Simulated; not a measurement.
Ionisation ladder of plutonium, from Pu25+ to Pu34+. Each ion is in the ground configuration listed by NIST, and IE = E(next ion) - E(this ion). All-electron calculation, scalar-relativistic Kohn-Sham, PBE, spin-polarised, spherical densities, point nucleus; open shells are filled with parallel spins first (spin-orbit coupling, left out, can overturn this in heavy ions). Program: a radial shooting solver on a logarithmic mesh with Libxc functionals.

species           configuration  IE, Delta-SCF (eV)  -e(HOMO) (eV)     HOMO  <r> HOMO (bohr)  IE, NIST (eV)    kind  error (eV)
Pu25+             [Xe] 4f14 5d1              662.62         647.82    5d up            0.726            668  theory        -5.4
Pu26+                 [Xe] 4f14              829.54         813.62       5p            0.662            820  theory        +9.5
Pu27+    [Kr] 4d10 4f14 5s2 5p5              862.71         846.81  5p down            0.657            850  theory       +12.7
Pu28+    [Kr] 4d10 4f14 5s2 5p4              895.88         879.99  5p down            0.653            890  theory        +5.9
Pu29+    [Kr] 4d10 4f14 5s2 5p3              937.34         920.98    5p up            0.648            930  theory        +7.3
Pu30+    [Kr] 4d10 4f14 5s2 5p2              971.49         955.16    5p up            0.644           1030  theory       -58.5
Pu31+    [Kr] 4d10 4f14 5s2 5p1              1005.6         989.32    5p up            0.640           1070  theory       -64.4
Pu32+        [Kr] 4d10 4f14 5s2              1178.5         1160.6       5s            0.587           1180  theory        -1.5
Pu33+        [Kr] 4d10 4f14 5s1              1219.1         1201.0    5s up            0.583           1220  theory        -0.9
Pu34+            [Kr] 4d10 4f14              1440.7         1408.7       4f            0.325           1340  theory      +100.7

Reference values: NIST Atomic Spectra Database (exp. = measured, semi-emp. = semi-empirical, theory = theoretical value adopted there). The ionisation energy per charge of the ion left behind rises most, in proportion, at Pu26+ ([Xe] 4f14), from 25.485 to 30.724 eV. Open shells are spherical and high-spin; term and fine-structure splittings are not resolved. Spin-orbit splitting is averaged out at the scalar-relativistic level.

Time and hardware: 11 timed runs behind this took 0.29 to 5 s of wall time each (median 0.33 s), on one thread (processor not recorded).
